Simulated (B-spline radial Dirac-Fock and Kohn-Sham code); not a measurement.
# Binding energies of At³⁹⁺

System: At³⁹⁺, [Kr] 4d10; nuclear rms radius 5.5391 fm (A = 210).

Model: Dirac-Fock (average of configuration) total-energy differences with a finite nucleus, the Breit interaction including its frequency dependence, and self-energy and vacuum-polarisation corrections. Program: a radial finite-basis atomic code. The model has no electron correlation. Energies are counted from the vacuum level.

All terms are in eV, carry their sign (relaxation lowers the binding energy) and add up to the binding energy; ⟨r⟩ is the mean radius of the orbital in the initial state.

```tsv
subshell	−ε (Koopmans)	relaxation	Gaunt	retardation	self-energy	vacuum polarisation	binding energy	⟨r⟩ (bohr)
1s	98022.8	-71.09	-404.64	38.54	-249.55	55.88	97391.9	0.015
2s	19274.5	-32.10	-48.18	3.72	-38.72	8.25	19167.4	0.064
2p1/2	18566.4	-37.33	-81.33	8.36	-2.03	0.70	18454.7	0.052
2p3/2	15964.6	-32.67	-53.95	12.22	-3.35	-0.26	15886.6	0.061
3s	6007.2	-10.12	-9.80	0.74	-9.18	1.92	5980.8	0.164
3p1/2	5690.9	-11.19	-16.34	1.43	-0.70	0.18	5664.3	0.155
3p3/2	5088.8	-9.55	-10.64	2.49	-0.89	-0.08	5070.2	0.171
3d3/2	4583.7	-11.97	-7.32	0.65	0.62	-0.09	4565.6	0.148
3d5/2	4458.5	-11.34	-5.21	0.71	0.29	-0.08	4442.8	0.153
4s	2538.9	-1.81	-2.90	0.27	-2.75	0.58	2532.3	0.342
4p1/2	2396.8	-1.92	-4.70	0.46	-0.20	0.05	2390.5	0.339
4p3/2	2216.8	-1.60	-3.02	0.78	-0.26	-0.02	2212.7	0.364
4d3/2	1986.9	-1.78	-1.96	0.23	0.17	-0.03	1983.5	0.355
4d5/2	1950.5	-1.64	-1.35	0.26	0.08	-0.02	1947.8	0.363
```

For the deepest level, K (1s), the Breit terms make up -0.376 % of the binding energy, QED -0.199 % and orbital relaxation -0.073 %.

Spin-orbit splittings: 2p 2568.2 eV, 3p 594.1 eV, 3d 122.8 eV, 4p 177.8 eV, 4d 35.72 eV.

Going to the tabulated ground configuration of the next ion removes an electron from N5 (4d5/2), computed at 1947.8 eV. NIST lists 1948 ± 4 eV as the ionisation energy of this species (theoretical), +0.18 eV from the computed value, within the stated uncertainty.
